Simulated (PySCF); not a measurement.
C4H4F3S (doublet state).
Cartesian coordinates in Å at the GFN2-xTB level; atoms count from 1:
```xyz
12
C4H4F3S angstrom
C     -2.546   -0.492    0.399
S     -0.904   -0.228    1.130
C      0.051    0.047   -0.372
C      1.311    0.290   -0.447
C      2.503    0.464    0.375
F      2.386    1.486    1.249
F      2.789   -0.631    1.111
F      3.603    0.721   -0.353
H     -3.219   -0.672    1.232
H     -2.860    0.397   -0.139
H     -2.528   -1.362   -0.251
H     -0.585   -0.020   -1.240
```

The hyperfine couplings belong to this conformer and change with its torsions.

As a line formula: `CS/C=[C]\C(F)(F)F` [radical].

Level of theory: UKS B3LYP, pcH-1 on C F H S, non-relativistic, mean-field spin-orbit, GIAO (PySCF 2.14.0). Isolated species at its GFN2-xTB geometry (one conformer only). Couplings are sensitive to structure, and on GFN2-xTB geometries they can be far from those on DFT ones. The SCF solution wasn't tested for stability.

(1) Predict the first-order ENDOR lines of F6/F7/F8, H12 and H9/H10/H11 under fast tumbling at B = 3355.3 mT (W band).

(2) Which pairs are centred on the nuclear Larmor frequency, and which on half the coupling?

(3) At what field would the lower line of H12 fall to zero frequency?

Answers

(1) ν± = |νn ± a/2|, one line for each electron-spin manifold; νn = |g_N| × 7.62259 MHz/T × B.

```tsv
nuclei	isotope	g_N	νn (MHz)	a_iso (MHz)	lower line (MHz)	upper line (MHz)
F6/F7/F8	19F	5.2577	134.47	55.86	106.54	162.40
H12	1H	5.5857	142.86	120.50	82.61	203.11
H9/H10/H11	1H	5.5857	142.86	2.05	141.83	143.89
```

(2) Centred on νn, since |a| < 2νn: F6/F7/F8, H12 and H9/H10/H11. No pair has |a| > 2νn.

(3) Where νn = |a|/2, that is B = 60.25 MHz/(5.5857 × 7.62259 MHz/T) = 1420 mT, as far as first order holds there.

Nuclei that the bonding pattern makes equivalent are averaged, as if the motion that swaps them (rotation, inversion, ring flip) were fast. The three 1H nuclei of mean +2.1 MHz run from -0.9 to 8.0 MHz in the frozen geometry.

The Mulliken spin populations are largest on C4 (+0.97), C3 (-0.17) and S2 (+0.10). No atom but C4 exceeds +0.15.

The PySCF run behind this (12 atoms in its input) took 66 s (wall time) on one thread of Arm Neoverse V1, with a peak memory of 0.94 GiB. The host was shared, so the time is rough.
